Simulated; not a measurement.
Reactions of C2H6FNOSi (`O=CNC(F)[SiH3]`).

Gas-phase electronic energies from the program, PBE0-D4/def2-TZVP geometries. CCSD(T)/CBS adds triple-zeta CCSD(T) − MP2 to the extrapolated MP2 energy (def2 sets, frozen cores). This one scheme is used for every species, atoms too. DFT in def2-TZVPP. No spin–orbit coupling; open shells (•) take unrestricted orbitals. Spin–orbit coupling would lower the free atoms: a little for C, F, O, Si. For Ge, Se outer-core shells are correlated without core-valence functions, so the limit isn't a true one: a few kJ/mol of doubt a bond, and 10 to 20 or more in all where bonds break to atoms. Scalar relativity is left out up to krypton. Each species was taken in one conformer, which may not be the lowest.

```csv
reaction,B2PLYP (kcal/mol),HF/CBS(def2) (kcal/mol),r2SCAN-D4 (kcal/mol),PBE0-D4 (kcal/mol)
`O=CNC(F)[SiH3]` + H₂ → `O=CNCF` + SiH₄,-12.8,-18.7,-10.4,-11.4
`O=CNC(F)[SiH3]` + `[GeH3][SeH]` → `O=C[Se][GeH3]` + `NC(F)[SiH3]`,6.5,12.4,6.1,7.5
`O=CNC(F)[SiH3]` → `O=CN[SiH3]` + `[CH]F`,68.8,55.7,75.3,76.7
`O=CNC(F)[SiH3]` → 2 C• + F• + 6 H• + N• + O• + Si•,1062.7,744.6,1076.1,1075.8
`O=CNC(F)[SiH3]` + `BCl` → `O=CBCl` + `NC(F)[SiH3]`,12.0,13.0,13.4,13.0
```

Q: Give the CCSD(T)/CBS values in the same order. (Estimate.)

A: Computed: -11.0, 6.0, 68.7, 1071.7, 10.8 kcal/mol.

Largest T1 diagnostic: 0.018, for `[CH]F`.

Wall-clock times of runs on species here (2 to 12 atoms): PBE0-D4/def2-TZVPP single point (11 runs), 0.05 to 4.2 s each; PBE0-D4/def2-TZVP vibrational analysis (9 runs), 0.15 s to 2.5 min each. They ran on 2 to 4 threads of various AMD EPYC, Arm Neoverse and Intel Xeon processors (where recorded). Some hosts were shared with other jobs. The program was a development build.
